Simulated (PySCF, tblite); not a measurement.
Isomers of C7H11ClSi, one GFN2-xTB conformer each. Single-point energies are computed at PBE0/pcSseg-1 (PySCF, gas phase, no added dispersion term), electronic only.

```json
{"SMILES": "ClC[SiH2]C1=C[C@H]1C1CC1", "GFN2-xTB relative energy (kcal/mol)": "68.2"}
{"SMILES": "C#C[Si@@H]1CCCC[C@@H]1Cl", "GFN2-xTB relative energy (kcal/mol)": "36.4"}
{"SMILES": "C=C[C@@H]1C=CCC[Si@@H]1Cl", "GFN2-xTB relative energy (kcal/mol)": "0.0"}
{"SMILES": "C=C[SiH2][C@@](C)(Cl)C#CC", "GFN2-xTB relative energy (kcal/mol)": "54.4"}
{"SMILES": "C=C1C[C@H]1[SiH2]C1(Cl)CC1", "GFN2-xTB relative energy (kcal/mol)": "49.5"}
{"SMILES": "C#C[C@@H]1C[SiH2]CC[C@H]1Cl", "GFN2-xTB relative energy (kcal/mol)": "30.3"}
{"SMILES": "C=C1[SiH2]C[C@H]1C1(Cl)CC1", "GFN2-xTB relative energy (kcal/mol)": "36.6"}
{"SMILES": "C#C[C@@H]1CC[SiH2]C[C@H]1Cl", "GFN2-xTB relative energy (kcal/mol)": "29.4"}
```

Conformers: `[Cl:1][CH2:2][SiH2:3][C:4]1=[CH:5][C@H:6]1[CH:7]1[CH2:8][CH2:9]1` with Cl1–C2–Si3–C4 -63°, C2–Si3–C4–C5 -169°, C5–C6–C7–C8 -125°; `[CH:1]#[C:2][Si@@H:3]1[CH2:4][CH2:5][CH2:6][CH2:7][C@@H:8]1[Cl:9]` with C2–Si3–C4–C5 -69°, Si3–C4–C5–C6 -57°, C4–C5–C6–C7 69°, C5–C6–C7–C8 -70°; `[CH2:1]=[CH:2][C@@H:3]1[CH:4]=[CH:5][CH2:6][CH2:7][Si@@H:8]1[Cl:9]` with C1–C2–C3–C4 -139°, C2–C3–C4–C5 -171°, C4–C5–C6–C7 57°, C5–C6–C7–Si8 -55°, C6–C7–Si8–Cl9 131°; `[CH2:1]=[CH:2][SiH2:3][C@@:4]([CH3:5])([Cl:6])[C:7]#[C:8][CH3:9]` with C1–C2–Si3–C4 128°, C2–Si3–C4–C5 -179°; `[CH2:1]=[C:2]1[CH2:3][C@H:4]1[SiH2:5][C:6]1([Cl:7])[CH2:8][CH2:9]1` with C3–C4–Si5–C6 23°, C4–Si5–C6–Cl7 64°; `[CH:1]#[C:2][C@@H:3]1[CH2:4][SiH2:5][CH2:6][CH2:7][C@H:8]1[Cl:9]` with C2–C3–C4–Si5 -68°, C3–C4–Si5–C6 -45°, C4–Si5–C6–C7 46°, Si5–C6–C7–C8 -57°; `[CH2:1]=[C:2]1[SiH2:3][CH2:4][C@H:5]1[C:6]1([Cl:7])[CH2:8][CH2:9]1` with C4–C5–C6–Cl7 -70°, C1–C2–Si3–C4 -163°, C2–Si3–C4–C5 -6°, Si3–C4–C5–C6 -112°, C5–C6–C8–C9 -111°; `[CH:1]#[C:2][C@@H:3]1[CH2:4][CH2:5][SiH2:6][CH2:7][C@H:8]1[Cl:9]` with C2–C3–C4–C5 -59°, C3–C4–C5–Si6 -58°, C4–C5–Si6–C7 47°, C5–Si6–C7–C8 -46°.

Q: What does PBE0/pcSseg-1 give for the same structures?

A: 
```tsv
SMILES	PBE0/pcSseg-1 E (Eh)	PBE0/pcSseg-1 (kcal/mol)	GFN2-xTB (kcal/mol)	point group
C=C[C@@H]1C=CCC[Si@@H]1Cl	-1022.40653	0.0	0.0	C1
C#C[Si@@H]1CCCC[C@@H]1Cl	-1022.34701	37.3	36.4	C1
C#C[C@@H]1C[SiH2]CC[C@H]1Cl	-1022.33128	47.2	30.3	C1
C#C[C@@H]1CC[SiH2]C[C@H]1Cl	-1022.33122	47.3	29.4	C1
C=C1[SiH2]C[C@H]1C1(Cl)CC1	-1022.31211	59.2	36.6	C1
C=C[SiH2][C@@](C)(Cl)C#CC	-1022.29924	67.3	54.4	C1
C=C1C[C@H]1[SiH2]C1(Cl)CC1	-1022.29295	71.3	49.5	C1
ClC[SiH2]C1=C[C@H]1C1CC1	-1022.27499	82.5	68.2	C1
```

Both levels put the same isomer lowest; measured from each level's own lowest isomer, the values differ by up to 22.6 kcal/mol (C=C1[SiH2]C[C@H]1C1(Cl)CC1: 36.6 against 59.2). As drawn, the highest has a three-membered ring, which the lowest lacks. Neighbours under 2.5 kcal/mol apart (C#C[C@@H]1C[SiH2]CC[C@H]1Cl and C#C[C@@H]1CC[SiH2]C[C@H]1Cl) can change places with a better method, another conformer or zero-point energy.

Q: Which frontier levels, dipoles and rotational constants go with these structures?

A: 
| SMILES | HOMO (eV, PBE0/pcSseg-1) | LUMO (eV) | dipole (D) | A, B, C (MHz) |
| --- | --- | --- | --- | --- |
| C=C[C@@H]1C=CCC[Si@@H]1Cl | -6.83 | 0.15 | 1.86 | 1331, 1104, 723.8 |
| C#C[Si@@H]1CCCC[C@@H]1Cl | -7.60 | -0.02 | 2.57 | 1351, 1055, 753.3 |
| C#C[C@@H]1C[SiH2]CC[C@H]1Cl | -7.86 | 0.36 | 1.46 | 1429, 1069, 836.3 |
| C#C[C@@H]1CC[SiH2]C[C@H]1Cl | -7.85 | 0.38 | 1.67 | 1429, 1082, 846.4 |
| C=C1[SiH2]C[C@H]1C1(Cl)CC1 | -7.63 | -0.75 | 1.91 | 1927, 867.6, 732.0 |
| C=C[SiH2][C@@](C)(Cl)C#CC | -7.21 | -0.36 | 2.07 | 1230, 821.0, 662.4 |
| C=C1C[C@H]1[SiH2]C1(Cl)CC1 | -7.09 | 0.17 | 1.81 | 1739, 917.9, 761.6 |
| ClC[SiH2]C1=C[C@H]1C1CC1 | -7.14 | -0.66 | 1.97 | 1470, 833.4, 606.2 |

Q: What happens when harmonic zero-point energies from GFN2-xTB frequencies are added?

A: 
| SMILES | ZPE (kcal/mol) | electronic (kcal/mol) | with ZPE (kcal/mol) |
| --- | --- | --- | --- |
| C=C[C@@H]1C=CCC[Si@@H]1Cl | 98.6 | 0.0 | 0.0 |
| C#C[Si@@H]1CCCC[C@@H]1Cl | 98.7 | 37.3 | 37.4 |
| C#C[C@@H]1C[SiH2]CC[C@H]1Cl | 96.9 | 47.2 | 45.5 |
| C#C[C@@H]1CC[SiH2]C[C@H]1Cl | 96.9 | 47.3 | 45.6 |
| C=C1[SiH2]C[C@H]1C1(Cl)CC1 | 96.5 | 59.2 | 57.1 |
| C=C[SiH2][C@@](C)(Cl)C#CC | 93.5 | 67.3 | 62.2 |
| C=C1C[C@H]1[SiH2]C1(Cl)CC1 | 95.5 | 71.3 | 68.1 |
| ClC[SiH2]C1=C[C@H]1C1CC1 | 95.3 | 82.5 | 79.2 |

The zero-point energies span 5.2 kcal/mol. The order is unchanged.

Wall-clock times with 20 atoms in the input: PBE0/pcSseg-1 NMR shielding in PySCF (8 runs), 46 s to 2.4 min each. They ran on one thread of various Arm Neoverse and Intel Xeon processors. The times give a sense of scale. The hosts were shared, so the times are rough.
